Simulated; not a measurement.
Removal energies from neutral oganesson, [Rn] 5f14 6d10 7s2 7p6, by Delta-SCF beside the eigenvalue of the level emptied. All-electron calculation, Dirac Kohn-Sham, PBE, spin-unpolarised, spherical densities, finite nucleus; Fermi nuclear charge, rms radius of each element as measured or else 0.836 A^(1/3) + 0.57 fm. Program: a radial shooting solver on a logarithmic mesh with Libxc functionals. Sub-shells are occupied by j as written (lower j first in brackets).

removed from                    final configuration  Delta-SCF (eV)  -eigenvalue (eV)
7p3/2         [Rn] 5f14 6d10 7s2 7p(1/2: 2, 3/2: 3)           8.924             5.494
7p1/2         [Rn] 5f14 6d10 7s2 7p(1/2: 1, 3/2: 4)          18.998            14.630
7s1/2                        [Rn] 5f14 6d10 7s1 7p6          31.766            26.988
6d5/2          [Rn] 5f14 6d(3/2: 4, 5/2: 5) 7s2 7p6          38.044            32.220

Cost: 5 timed runs behind this took 0.24 to 4 s of wall time each (median 0.26 s), on one thread (processor not recorded).
